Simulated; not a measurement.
Results at the PBE0-D4/def2-TZVP geometry: HOMO energy (PBE0/def2-TZVPP) -7.13 eV; size of the dipole moment (ωB97M-V/def2-TZVPP) 1.09 D; HOMO–LUMO gap (PBE0/def2-TZVPP) 6.63 eV.

Each molecule was computed in one conformer, which needn't be the lowest.

Task: Which molecule gave them?
A. `NC1NC[SiH2]1`
B. `C[SiH2]C(=N)N`
C. `C=NCN[SiH3]`
D. `CN(C)[Si]N`

Result: C. The others give `NC1NC[SiH2]1`: -6.02, 1.11, 6.20; `C[SiH2]C(=N)N`: -7.06, 2.63, 7.23; `CN(C)[Si]N`: -6.25, 1.96, 5.93.

Wall times of runs on species here: PBE0-D4/def2-TZVP vibrational analysis (2 runs), 3.4 to 3.9 min each. They ran on 4 threads of Arm Neoverse V1 (where recorded). Some shared hosts; development build.
